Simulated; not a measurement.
Reactions of C₃H₅NO (`CC(=N)C=O`).

Calculated with an electronic-structure code (gas phase, PBE0-D4/def2-TZVP geometries, no zero-point term in ΔE). CBS: MP2 limit from def2 TZ/QZ plus the TZ coupled-cluster correction, frozen cores. This one scheme is used for every species. Functionals use def2-TZVPP. For Se outer-core shells are correlated without core-valence functions, which leaves a few kJ/mol of doubt a bond. Scalar relativity is left out up to krypton. Each species was taken in one conformer, which may not be the lowest.

| reaction | ωB97M-V (kJ/mol) | CCSD(T)/CBS(def2) (kJ/mol) |
| --- | --- | --- |
| `CC(=N)C=O` + HCl → `N=C(Cl)C=O` + CH₄ | 10 | 13 |
| `CC(=N)C=O` + `CCC` → `CCCC=O` + `CC=N` | 6 | 6 |
| `CC(=N)C=O` + `[SiH3]O[Si]S` → `CS[Si]O[SiH3]` + `N=CC=O` | 38 | 35 |
| `CC(=N)C=O` + H₂O → `CC(=N)O` + `C=O` | -4 | 7 |
| `CC(=N)C=O` + `S[SiH2][SeH]` → `C[Se][SiH2]S` + `N=CC=O` | 27 | 25 |
| `CC(=N)C=O` + `[OH][AlH][SiH3]` → `O=[CH][Al]([OH])[SiH3]` + `CC=N` | 18 | 17 |

Largest T1 diagnostic: 0.016, for `O=[CH][Al]([OH])[SiH3]`.

Wall-clock times of runs on species here: PBE0-D4/def2-TZVP vibrational analysis (15 runs), 0.8 s to 2.7 min each. They ran on 2 to 4 threads of various AMD EPYC, Arm Neoverse and Intel Xeon processors (where recorded). Some shared hosts; development build.
